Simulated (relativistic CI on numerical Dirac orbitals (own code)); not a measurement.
Calculated at this level of theory: Dirac-Coulomb-Breit CI, separate exchange-only KLI orbitals for each configuration, model QED (radiative potential, 1s self-energy scaled to tabulated hydrogen-like ionisation energies), unscaled Slater integrals (own radial code, finite nucleus).

The strongest absorption lines from the ground level of an ion, among the configurations computed and to levels below about 282 eV (vacuum wavelength in Å, gf): 52.840 (9.6), 52.892 (4.5), 53.607 (5.8), 54.635 (1.5), 58.447 (1.1), 66.124 (0.99), 66.148 (1.3), 67.516 (1.2).

(1) Which ion is it?
A. Sg XXXVIII
B. Cn XLII
C. Sg XXXIV
D. Sg XXXVI

## Answers

(1) D. Sg XXXVI has 71 electrons and the ground level 5s²5p⁶5d³ ⁴F3/2; the strongest line goes to 5s²5p⁶5d²5f ⁴G°5/2. The pattern of lines fixes the number of electrons, and along that sequence the line energies rise steadily with the charge (about as its square where n changes within one kind of shell, about linearly where n is kept but much faster in heavy ions where fine structure, which grows about as Z⁴, sets the gap, and irregularly where shells cross), which fixes Z. Configurations outside the model, such as inner-shell arrays, can give stronger lines. At this charge energies of transitions that change n are usually good to better than 1 %, and those within a shell (Δn = 0) to a few per cent. Terms inside the open d or f shell come out 10 to 20 % too wide with unscaled integrals.

LS names give the leading component of a level, which can be under half, so a name can repeat, a term be missing and a line seem to break the LS rules.

Time and hardware: the calculation behind this needed 4.9 s (wall time) on one thread of Intel Xeon Platinum 8488C (Sapphire Rapids). The host was shared with other jobs.
